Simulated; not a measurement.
Ideal-gas functions of `NC1=C[SiH2]1` at 298.15 K and 1 bar, from a frequency run at PBE0-D4/def2-TZVP.

Molar mass 71.15 g/mol, point group C1 (symmetry number 1), electronic degeneracy 1, moments of inertia 31.167, 115.815, 140.909 u Å². Harmonic wavenumbers (cm⁻¹, unscaled): 287, 329, 332, 469, 592, 648, 666, 677, 772, 799, 984, 1027, 1102, 1288, 1634, 1695, 2205, 2208, 3222, 3599, 3728.

Use S(trans) = R[1.5 ln M + 2.5 ln T − 1.1517]; rotational temperatures θ = 24.2544 K / I; S(rot) = R[ln(√π/σ · √(T³/θAθBθC)) + 1.5]; for each mode x = 1.438777 ν̃/T, S = R[x/(eˣ − 1) − ln(1 − e⁻ˣ)] and H = RT x/(eˣ − 1); 1 cm⁻¹ = 0.0119627 kJ/mol; R = 8.31446 J/(mol·K).

Q: By hand: the entropy, in J/(mol·K).

A: Translation 162.0. Rotation: θ = 0.7782, 0.2094, 0.1721 K, giving 103.1. Vibration, mode by mode: 6.24, 5.29, 5.23, 3.10, 1.94, 1.57, 1.46, 1.40, 0.97, 0.87, 0.42, 0.35, 0.26, 0.12, 0.03, 0.02, 0.00, 0.00, 0.00, 0.00, 0.00, in all 29.3. Electronic 0.0. Sum 294.4 J/(mol·K).

Q: By hand: H − E and G − E in kJ/mol, counted from the electronic energy.

A: Zero-point energy ½ × 28263 × 0.0119627 = 169.1; thermal vibration 6.0; translation, rotation and pV give 4 RT = 9.9. H − E = 185.0 kJ/mol, and G − E = 185.0 − 298.15 × 294.4/1000 = 97.2 kJ/mol.

Vibration gives 10 % of the entropy. The sum counts one conformer and one mirror image; others add a mixing term.

Wall-clock times of runs on this molecule (9 atoms): PBE0-D4/def2-TZVP relaxation, 26 s; PBE0-D4/def2-TZVP vibrational analysis, 2 min. They ran on 2 threads of Arm Neoverse V1. The hosts were shared, so the times are rough. The program was a development build.
